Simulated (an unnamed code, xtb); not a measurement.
CH5BrSi2: which of two structures lies lower

Structure X is `[SiH3]C[Si]Br`, a singlet and structure Y is a singlet given by its coordinates. Both are isolated molecules in the gas phase, relaxed with B3LYP-D3(BJ)/def2-SVP; the shapes shown needn't be the lowest conformers.

X (Å):

```xyz
9

C     0.4302   -0.3684    1.4097
Br   -2.6187   -0.9370    2.1727
Si    0.1162    1.3899    0.7534
Si   -0.8756   -1.6310    0.8544
H    -0.9325    2.0603    1.5668
H     1.3763    2.1869    0.7981
H    -0.3461    1.3275   -0.6663
H     0.4812   -0.2928    2.5104
H     1.4131   -0.7023    1.0307
```

Y (Å):

```xyz
9

C    -2.7117    2.2516   -0.0637
Br   -0.8340   -0.5107   -0.2964
Si   -1.4273    1.2858    0.9110
Si   -1.4323    1.1138    3.1118
H    -2.2657    2.6458   -0.9906
H    -3.5569    1.6020   -0.3412
H    -3.0848    3.0943    0.5391
H    -0.2059    0.4197    3.6095
H    -1.5041    2.4912    3.6984
```

Close contacts (Å): C1–Si3 1.88, Br2–Si3 2.24, Si3–Si4 2.21, C1–H5 1.10, C1–H6 1.10, C1–H7 1.10, Si4–H8 1.49, Si4–H9 1.50.

**Question.** Which of the two would you expect CCSD(T)/def2-SVP + ΔMP2/def2-TZVPP electronic energies to favour?

**Answer.** Structure X; the calculation gives E(Y) − E(X) = +7.1 kcal/mol.

Level by level:

```json
{"level": "B3LYP-D3(BJ)/def2-SVP", "geometry": "B3LYP-D3(BJ)/def2-SVP", "E(Y) − E(X) (kcal/mol)": "+7.1", "departure from the last row (kcal/mol)": "0.0", "job, with rough time for the two": "optimisation, 7.1 min"}
{"level": "HF/def2-SVP", "geometry": "B3LYP-D3(BJ)/def2-SVP", "E(Y) − E(X) (kcal/mol)": "+16.8", "departure from the last row (kcal/mol)": "+9.7", "job, with rough time for the two": "part of the CCSD(T) run"}
{"level": "MP2/def2-SVP", "geometry": "B3LYP-D3(BJ)/def2-SVP", "E(Y) − E(X) (kcal/mol)": "+8.7", "departure from the last row (kcal/mol)": "+1.6", "job, with rough time for the two": "part of the CCSD(T) run"}
{"level": "CCSD(T)/def2-SVP", "geometry": "B3LYP-D3(BJ)/def2-SVP", "E(Y) − E(X) (kcal/mol)": "+7.8", "departure from the last row (kcal/mol)": "+0.6", "job, with rough time for the two": "single point"}
{"level": "CCSD(T)/def2-SVP + ΔMP2/def2-TZVPP", "geometry": "B3LYP-D3(BJ)/def2-SVP", "E(Y) − E(X) (kcal/mol)": "+7.1", "departure from the last row (kcal/mol)": "", "job, with rough time for the two": "single point, 2.6 min"}
```

None of the levels shown reverses the order. The largest departure from CCSD(T)/def2-SVP + ΔMP2/def2-TZVPP is that of HF/def2-SVP, 9.7 kcal/mol. Levels run at GFN2-xTB geometries aren't shown. The last row adds to CCSD(T) the change of the MP2 difference between the two basis sets, here −0.6 kcal/mol.

With harmonic frequencies from B3LYP-D3(BJ)/def2-SVP (ideal gas, rigid rotor, one conformer each, 400 K, 1 atm): on the last row, ΔE + ΔZPE = +7.9 kcal/mol. A mode under 50 cm⁻¹ makes harmonic enthalpies and free energies unreliable, so none is given.

The correlated steps freeze 20 core orbitals; the filled d shell of Br is correlated, in a basis made for valence electrons. Codes used: unnamed code; the last row on 2 threads of AMD EPYC (Zen 3) on a shared host.

14 timed runs behind this (inputs of 9 atoms), on 2 threads of AMD EPYC (Zen 3). The machines were shared, so the times are rough. The unnamed code was a development build.
